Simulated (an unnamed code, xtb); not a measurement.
One start relaxed at several levels (xtb for GFN2-xTB, else the unnamed code in def2-TZVP; the unnamed code runs restricted): C5H7N (intended: SMILES CC1=CCN=C1), positions of C1 and N5 exchanged.

```xyz
13

C     -0.8126    -0.6875     1.6307
C     -0.0657     0.3425    -0.2378
C      0.7960    -0.6381    -0.0369
C      0.3994    -1.3771     1.1992
N     -0.0802     1.2642    -1.4127
C     -1.0639     0.2765     0.8097
H     -0.5985     0.7731    -2.2624
H     -0.6158     2.2011    -1.1522
H      0.9580     1.5188    -1.7139
H      1.6368    -0.8735    -0.6767
H      1.1885    -1.2943     1.9761
H      0.1755    -2.4394     0.9658
H     -1.9172     0.9338     0.9110
```
Charge 0, spin multiplicity 1.

Bonds are judged by distance (1.2 times the sum of covalent radii, 1.32 for bridging hydrogen, 1.5 where pieces are held stiffly; atoms across a flat four-ring of two O, N, S or halogen bridges, and doubly bridged s-block atoms, are not joined). Lost and formed bonds are counted against the intended structure, not the start: the exchange itself made these changes, and both levels keep the start's bonding, ending at the zwitterion [NH3+]C1=CC[C-]=C1.

```tsv
level	first stationary point	lowering from it (kcal/mol)	final structure	point group	C–C bonds (Å)	C–N bonds (Å)	C–H bonds (Å)	lowest mode (cm⁻¹)	rough cost (core-s, shared machine)
GFN2-xTB	minimum	0.0	lost C–C, C–H, C–H, C–H …; formed C–C, C–C, C–N, N–H … (bonds: 5 C–C, 4 C–H, 1 C–N, 3 H–N)	C1	1.345 to 1.539	1.529	1.077 to 1.092	51	-
B3LYP (VWN5)-D3(BJ)	minimum	0.0	lost C–C, C–H, C–H, C–H …; formed C–C, C–C, C–N, N–H … (bonds: 5 C–C, 4 C–H, 1 C–N, 3 H–N)	Cs	1.341 to 1.537	1.505	1.083 to 1.096	122	600
```

GFN2-xTB: Another start of this set ends 116.4 kcal/mol lower at this level (the intended structure, SMILES CC1=CCN=C1; Cs).
B3LYP (VWN5)-D3(BJ): Another start of this set ends 99.3 kcal/mol lower at this level (the intended structure, SMILES CC1=CCN=C1; Cs).
